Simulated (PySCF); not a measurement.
C4H7ClSi, SMILES [SiH3][C@H]1CC(=C1)Cl. Atoms are numbered in the order given.

```xyz
13

Si    -2.5342    -0.0415     0.3344
C     -0.7684     0.1821     0.9858
C      0.1471     1.0883     0.1683
C      0.9813     0.0806    -0.1354
Cl     2.4090    -0.0406    -1.0942
C      0.2417    -0.9819     0.6367
H     -3.2552    -1.0787     1.1313
H     -2.4793    -0.4713    -1.0935
H     -3.2878     1.2437     0.4293
H     -0.7914     0.4187     2.0649
H      0.1137     2.1493    -0.0824
H      0.7776    -1.3954     1.5054
H     -0.1631    -1.8111     0.0330
```
Charge 0, spin multiplicity 1.

Coordinates come from a B3LYP-D3(BJ)/def2-SVP optimisation. The structure was generated by enumeration; whether it is a known compound was not checked.

Two levels are set side by side: PBE/pcSseg-1 (PySCF) and KT2/pcSseg-1 (PySCF). GIAO shifts against HCl (³⁵Cl), TMS (²⁹Si), TMS (¹H), TMS (¹³C) at the same level; non-relativistic, no solvent, atoms listed together averaged. Without spin–orbit terms, shifts of atoms bonded to Cl or Br come out too high at both levels. Differences are taken from unrounded values.

```json
[
 {"quantity": "δ(²⁹Si) of Si1 (ppm)", "KT2": "-63.6"},
 {"quantity": "δ(¹³C) of C2 (ppm)", "KT2": "29.8"},
 {"quantity": "δ(¹³C) of C3 (ppm)", "KT2": "135.8"},
 {"quantity": "δ(¹³C) of C4 (ppm)", "KT2": "133.4"},
 {"quantity": "δ(³⁵Cl) of Cl5 (ppm)", "KT2": "275.3"},
 {"quantity": "δ(¹³C) of C6 (ppm)", "KT2": "50.0"},
 {"quantity": "δ(¹H) of H10 (ppm)", "KT2": "2.82"},
 {"quantity": "δ(¹H) of H11 (ppm)", "KT2": "6.16"}
]
```

**Question.** What does PBE give, and how far is it from KT2? (An estimate is asked for; the answer gives what the named calculation found.)

**Answer.** 
```
quantity                PBE  PBE minus KT2
--------------------  -----  -------------
δ(²⁹Si) of Si1 (ppm)  -64.8           -1.2
δ(¹³C) of C2 (ppm)     29.5           -0.3
δ(¹³C) of C3 (ppm)    142.2            6.4
δ(¹³C) of C4 (ppm)    141.8            8.4
δ(³⁵Cl) of Cl5 (ppm)  284.4            9.0
δ(¹³C) of C6 (ppm)     48.9           -1.1
δ(¹H) of H10 (ppm)     2.74          -0.08
δ(¹H) of H11 (ppm)     6.23           0.06
```

Rough cost on one machine, each run with all the roots and properties that it gave: KT2 against PBE within a factor of 2.
